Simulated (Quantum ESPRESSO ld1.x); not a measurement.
Values are calculated unless marked as measured or tabulated.
Species: Fm4+. Configuration: [Rn] 5f10.

Code: ld1.x of Quantum ESPRESSO 7.5. Model: Dirac Kohn-Sham, BP86, spin-unpolarised, spherical densities, point nucleus; open shells are shared between the two j in proportion to 2j + 1.

Energy parts (eV):
part                    energy
total                  -950308
kinetic                1232710
electron-nucleus      -2513019
Hartree                 345326
exchange-correlation    -15325

Orbitals (lengths in bohr, moments of r in powers of bohr):
| orbital | occ. | eigenvalue (eV) | <r^4> |
|---|---|---|---|
| 1s1/2 | 2 | -142629 | 1.229e-07 |
| 2s1/2 | 2 | -27556.7 | 0.00001595 |
| 2p1/2 | 2 | -26626.1 | 8.890e-06 |
| 2p3/2 | 4 | -20768.0 | 0.00001968 |
| 3s1/2 | 2 | -7170.12 | 0.0005673 |
| 3p1/2 | 2 | -6750.25 | 0.0004743 |
| 3p3/2 | 4 | -5370.91 | 0.0008437 |
| 3d3/2 | 4 | -4735.21 | 0.0005221 |
| 3d5/2 | 6 | -4470.81 | 0.0006114 |
| 4s1/2 | 2 | -1946.95 | 0.01106 |
| 4p1/2 | 2 | -1753.86 | 0.01104 |
| 4p3/2 | 4 | -1379.40 | 0.01838 |
| 4d3/2 | 4 | -1081.64 | 0.01836 |
| 4d5/2 | 6 | -1015.32 | 0.02099 |
| 4f5/2 | 6 | -623.085 | 0.01952 |
| 4f7/2 | 8 | -604.663 | 0.02080 |
| 5s1/2 | 2 | -484.147 | 0.1797 |
| 5p1/2 | 2 | -404.780 | 0.2078 |
| 5p3/2 | 4 | -307.555 | 0.3494 |
| 5d3/2 | 4 | -192.992 | 0.5320 |
| 5d5/2 | 6 | -178.559 | 0.6178 |
| 5f5/2 | 4.28571 | -52.4301 | 2.799 |
| 5f7/2 | 5.71429 | -50.2266 | 3.126 |
| 6s1/2 | 2 | -104.961 | 3.961 |
| 6p1/2 | 2 | -80.4882 | 5.930 |
| 6p3/2 | 4 | -63.6878 | 10.90 |

The highest occupied level is 5f7/2 at -50.227 eV. For comparison, the ionisation energy in NIST's Atomic Spectra Database is 55 eV (theoretical). In exact Kohn-Sham theory the highest level is minus the ionisation energy, but local and semilocal functionals leave it too shallow, through self-interaction and a potential that decays too fast; potentials with the right tail come closer. The density falls to 0.001 e/bohr^3 at r = 3.16 bohr. Summed over all electrons, <r^2> = 44.49 bohr^2, which gives a Langevin (diamagnetic) susceptibility term of -35.2 x 10^-6 cm^3/mol.

Beside tabulated values, note that spin-unpolarised runs miss the spin-polarisation part of the exchange energy of open shells.

The run behind this took 1 s (wall time) on one thread (processor not recorded).
